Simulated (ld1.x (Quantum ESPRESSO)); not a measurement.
## At (Z = 85), TM: configuration errors across variants

ld1.x (Quantum ESPRESSO) 7.5 input, shortened:

```
&input
   title='At', zed=85., rel=2, dft='PBESOL', iswitch=3,
   config='[Xe] 4f14 5d10 6s1.5 6p5.5', rel_dist='average'
 /
 &inputp
   pseudotype=2, tm=.true., lloc=0,
   nlcc=.true., rcore=0.90
 /
3
6P  2  1   5.50   0.00  2.25  2.25  0.0
5D  3  2  10.00   0.00  1.30  1.30  0.0
6S  1  0   1.50   0.00  1.30  1.30  0.0
 &test
   configts(1)='5d10 6s1.5 6p5.5'
 /
```

Open shells are filled in proportion to 2j + 1 (rel_dist='average').

All-electron excitation energies from the reference (eV): (1) 5d10 6s2 6p5 -6.234; (2) 5d10 6s2 6p4 4.501; (3) 5d10 6s2 6p3 23.491; (4) 5d10 6s1 6p6 6.311; (5) 5d10 6s2 6p1 88.948; (6) 5d10 6s1 6p5 17.716; (7) 5d10 6s2 6p2 51.454.

6 further variants failed, have other tests or another functional or relativity, and are left out.

A true bound ghost makes a file unfit for plane-wave use even where its test errors are small: the radial tests pick states by their node count and pass the ghost by.

Errors AE − PS in meV (a dash: test not solved or not reliable):

| change | (1) | (2) | (3) | (4) | (5) | (6) | (7) | bound ghosts |
| --- | --- | --- | --- | --- | --- | --- | --- | --- |
| base | -4.5 | -12 | -19 | -6.2 | -22 | +2.4 | -23 | p1/2 |
| wave 6p (bound): rc 2.25 bohr becomes 6p (bound): rc 2.54 bohr | -3.5 | -11 | -19 | -5.1 | -40 | +3.3 | -28 | p1/2 |
| wave 6s (bound): rc 1.30 bohr becomes 6s (bound): rc 1.86 bohr | -1.2 | -1.8 | +3.6 | -1.4 | +26 | +4.2 | +15 | none |
| wave 5d (bound): rc 1.30 bohr becomes 5d (bound): rc 1.90 bohr | -4.5 | -12 | -19 | -6.2 | -22 | +2.4 | -23 | p1/2 |

Question: Give the same row for: core correction a·sin(br)/r model core inside 1.14 bohr.

Answer: -4.0, -11, -17, -5.5, -15, +2.8, -19; bound ghosts: p1/2.

Timing: 5 timed runs behind this needed 2.8 to 4.8 s of wall time each (median 3.1 s), on one thread (processor not recorded).
